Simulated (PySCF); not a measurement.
The PySCF input:
```python
from pyscf import gto, scf, dft

mol = gto.Mole()
mol.atom = '''
    C    -0.84892097   -1.46377917    0.45836385
    C    -0.50995285   -0.20717030    0.22125988
    C    -1.44259807    0.76445884   -0.43502745
    C     0.84899818    0.32995662    0.58174818
    C     1.77604237    0.37212872   -0.63459970
    H    -1.81428581   -1.85616335    0.18574321
    H    -0.17413595   -2.15423732    0.93611122
    H    -1.65158498    1.59578756    0.23829395
    H    -0.99252575    1.17550791   -1.33753457
    H    -2.38178507    0.28689091   -0.70119622
    H     0.74829714    1.33856247    0.98971588
    H     1.30071018   -0.30353330    1.34733549
    H     2.76159235    0.73067698   -0.34605929
    H     1.88004488   -0.62263164   -1.06202234
    H     1.38226123    1.03557162   -1.40085585
'''
mol.basis = 'def2-svpd'
mol.verbose = 4
mol.max_memory = 1800
mol.build()

mf = dft.RKS(mol)
mf.xc = 'pbe'
mf = mf.density_fit(auxbasis='def2-universal-jkfit')
mf.kernel()
```

Task: Give the Mulliken (on the basis functions themselves) charges in atom order at the level PySCF with DF-PBE/def2-SVPD.

Result: C1 -0.27, C2 -1.32, C3 0.90, C4 0.01, C5 0.54, H6 0.03, H7 0.05, H8 0.04, H9 -0.07, H10 0.10, H11 0.03, H12 0.08, H13 0.02, H14 -0.04, H15 -0.10

Task: What is the computed HOMO-LUMO gap (DF-PBE/def2-SVPD)?

Result: 5.45 eV

Task: Give the total energy at the level DF-PBE/def2-SVPD.

Result: -196.116915 Ha

Task: Give the HOMO energy at the level DF-PBE/def2-SVPD.

Result: -5.95 eV
